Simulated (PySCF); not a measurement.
**Polarisability and C₆ of At (astatine, neutral)**

[Xe] 4f14 5d10 6s2 6p5, 2P determinant. Calculation: PySCF 2.14, in aug-cc-pVQZ-PP with one added diffuse shell each of s, p, d, f, g type with ECP60MDF (8s8p6d4f3g, 117 functions); scalar relativity through the core potential. Coupled (time-dependent) response in atomic units; α is the mean over directions.

| method | mean α (bohr³) | α xx, yy, zz | C₆ (like pair) | S(−4) |
| --- | --- | --- | --- | --- |
| r2SCANh | 40.02 | 35.78, 42.14, 42.14 | 507.4 | 305.5 |

S(−4) is the Cauchy moment in α(ω) = α(0) + S(−4) ω² + …

Reference α: 42 ± 4 bohr³ (recommended; Schwerdtfeger and Nagle, table of static dipole polarizabilities (2023 update)). Published C₆: 351.0 (Gould and Bucko (2016)).

Spin-orbit coupling is absent.

α(iu) at r2SCANh:

```tsv
u (hartree)	α(iu) (bohr³)
0	40.02
0.0500	39.28
0.100	37.26
0.200	31.32
0.300	25.32
0.500	16.57
0.750	10.54
1.00	7.329
1.50	4.256
2.00	2.860
3.00	1.596
5.00	0.7142
```

A single London oscillator, α(iu) = α/(1 + u²/ω²), gives C₆ = (3/4) ω α². Matching the computed C₆ needs ω = 4 × 507.4 / (3 × 40.02²) = 0.422 hartree.

The components differ because the open shell of this determinant is not spherical; for a pure term their mean is the scalar polarisability.

Energies and moments cover only the electrons outside the core potential. Spin-orbit coupling, absent here, splits the open shell strongly.
